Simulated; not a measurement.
These are the eigenvalues of the occupied orbitals of an atom or ion with whole-number occupations (eV). All-electron calculation, scalar-relativistic Kohn-Sham, HCTH/407, spin-polarised, spherical densities, point nucleus. Program: a radial shooting solver on a logarithmic mesh with Libxc functionals.

1s up: -110593.4
1s down: -110593.1
2s up: -20973.05
2s down: -20972.86
2p up: -17640.51
2p down: -17640.23
3s up: -5662.306
3s down: -5662.090
3p up: -4731.632
3p down: -4731.392
3d up: -3901.362
3d down: -3901.132
4s up: -1816.297
4s down: -1815.986
4p up: -1510.134
4p down: -1509.799
4d up: -1194.316
4d down: -1193.920
4f up: -856.3658
4f down: -855.9030
5s up: -773.1828
5s down: -770.8723
5p up: -668.2143
5p down: -665.7561

Which element is it, and in what charge state? The configuration may be excited. Open shells, if any, are filled with parallel spins first.

Answer. Z = 90, thorium, charge +23: Th23+ in [Kr] 4d10 4f14 5s2 5p5. The list shows which subshells hold electrons but not how many an open one holds; the 1s level, -4064.2 hartree, gives Z - s = 90.2 by -(Z - s)^2/2, which with screening and relativity narrows Z to a few neighbours, and the depths of the outer levels then fix element, charge and occupations together.

Run time: the run behind this needed 5.7 s on one thread (processor not recorded).
